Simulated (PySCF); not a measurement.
# Polarisability and C₆ of Hs⁹⁵⁺ (hassium, charge +95)

[Ne] 3s2 3p1, 2P determinant. All numbers are calculated (PySCF 2.14, no relativity, point nucleus, in an uncontracted even-tempered set (16 s from 40 bohr⁻², ratio 2.5; 10 p from 52 bohr⁻², ratio 2.5; 4 d from 190 bohr⁻², ratio 2.7; 4 f from 290 bohr⁻², ratio 2.7)). Coupled (time-dependent) response in atomic units; α is the mean over directions.

```json
{"method": "UHF", "mean α (bohr³)": "0.001838", "α xx, yy, zz": "0.002075, 0.001364, 0.002075", "C₆ (like pair)": "2.415e-05", "S(−4)": "2.344e-05"}
{"method": "PBE0", "mean α (bohr³)": "0.001775", "α xx, yy, zz": "0.002016, 0.001295, 0.002016", "C₆ (like pair)": "2.258e-05", "S(−4)": "2.247e-05"}
```

S(−4) is the Cauchy moment in α(ω) = α(0) + S(−4) ω² + …

Spin-orbit coupling is absent.

α(iu) at UHF:

| u (hartree) | α(iu) (bohr³) |
| --- | --- |
| 0 | 0.001838 |
| 1.00 | 0.001815 |
| 2.00 | 0.001749 |
| 4.00 | 0.001531 |
| 6.00 | 0.001272 |
| 8.00 | 0.001035 |
| 10.0 | 0.0008401 |
| 15.0 | 0.0005226 |
| 20.0 | 0.0003554 |
| 30.0 | 0.0002029 |
| 50.0 | 0.0001044 |

A single London oscillator, α(iu) = α/(1 + u²/ω²), gives C₆ = (3/4) ω α². Matching the computed C₆ needs ω = 4 × 2.415e-05 / (3 × 0.001838²) = 9.53 hartree.

For an ion, C₆ is the dispersion term alone; charge-induced terms of lower order in 1/R come first.

The components differ because the open shell of this determinant is not spherical; for a pure term their mean is the scalar polarisability.

A non-relativistic calculation at this Z misses sizeable relativistic shifts. Spin-orbit coupling, absent here, splits the open shell strongly.
